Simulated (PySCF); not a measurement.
Ga(Cl)3(NH3) anion (Cl3GaH3N), SMILES N.[Cl][Ga]([Cl])[Cl] (of its parts, which are bonded in the computed structure), charge -1, multiplicity 2.

Coordinates come from a PBE-D3(BJ)/def2-SVPD optimisation. The multiplicity is an assumed one; no other spin state was optimised. The isomer is the one that the SMILES or the coordinates give; other isomers of the formula were not compared.

Computed with r2SCAN/def2-SVPD run with PySCF.

Question: Estimate the frontier levels, dipole moment and polarisability. (The exact figures need the calculation; the answer reports its results.)

Answer: 
- α spin, highest occupied and lowest empty level = -0.27 and 3.24 eV
- β spin, highest occupied and lowest empty level = -2.98 and 1.10 eV
- dipole moment about the centre of nuclear charge = 3.93 D
- mean static polarisability = 116.6 bohr³ (17.28 Å³)
- polarisability, principal values = 98.4, 125.7, 125.8 bohr³
- ⟨S²⟩ = 0.754 (pure state 0.75)
